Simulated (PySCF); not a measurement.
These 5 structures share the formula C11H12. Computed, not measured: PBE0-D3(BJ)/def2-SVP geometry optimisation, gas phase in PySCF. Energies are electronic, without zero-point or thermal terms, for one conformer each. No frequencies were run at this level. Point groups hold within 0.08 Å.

Problem. Rank from lowest to highest electronic energy at this level (kcal/mol).
A. `C=CC#C/C=C\C#CC(C)C`
B. `[CH:1]#[C:2][c:3]1[cH:4][c:5]([CH3:6])[cH:7][cH:8][c:9]1[CH2:10][CH3:11]` with C8–C9–C10–C11 98°
C. `[CH3:1][CH2:2][C:3]1=[CH:4][CH2:5][c:6]2[cH:7][cH:8][cH:9][cH:10][c:11]21` with C1–C2–C3–C4 -105°
D. `[CH2:1]=[CH:2][c:3]1[cH:4][cH:5][cH:6][c:7]([CH:8]2[CH2:9][CH2:10]2)[cH:11]1` with C1–C2–C3–C4 -1°, C6–C7–C8–C9 -34°
E. `[CH:1]#[C:2][C:3](=[CH2:4])[CH2:5][C:6](=[CH2:7])/[CH:8]=[CH:9]/[CH:10]=[CH2:11]` with C2–C3–C5–C6 -53°, C3–C5–C6–C7 109°, C5–C6–C8–C9 0°, C8–C9–C10–C11 -179°

Solution. C (0.0), D (31.1), B (40.4), E (106.0), A (112.1).

As drawn, the lowest has an aromatic ring, which the highest lacks; the highest has a C≡C bond, which the lowest lacks.

```csv
SMILES,E (Eh),E rel (kcal/mol),dipole (D),point group,"A, B, C (MHz)"
CCC1=CCc2ccccc21,-425.60670,0.0,0.65,C1,"1909, 944.4, 668.2"
C=Cc1cccc(C2CC2)c1,-425.55722,31.1,0.68,–,"2940, 603.0, 520.8"
C#Cc1cc(C)ccc1CC,-425.54232,40.4,0.67,C1,"1760, 836.5, 600.6"
C#CC(=C)CC(=C)/C=C/C=C,-425.43772,106.0,0.26,C1,"1447, 684.4, 563.7"
C=CC#C/C=C\C#CC(C)C,-425.42808,112.1,1.13,C1,"1220, 641.4, 438.0"
```

Timing: 5 timed runs behind this (PBE0-D3(BJ)/def2-SVP geometry optimisation; inputs of 23 atoms) took 3.1 to 13 min of wall time each (median 4 min), on 1 to 2 threads of Arm Neoverse V1 or Intel Xeon Platinum 8259CL (where recorded). Some hosts were shared, so the times are rough.
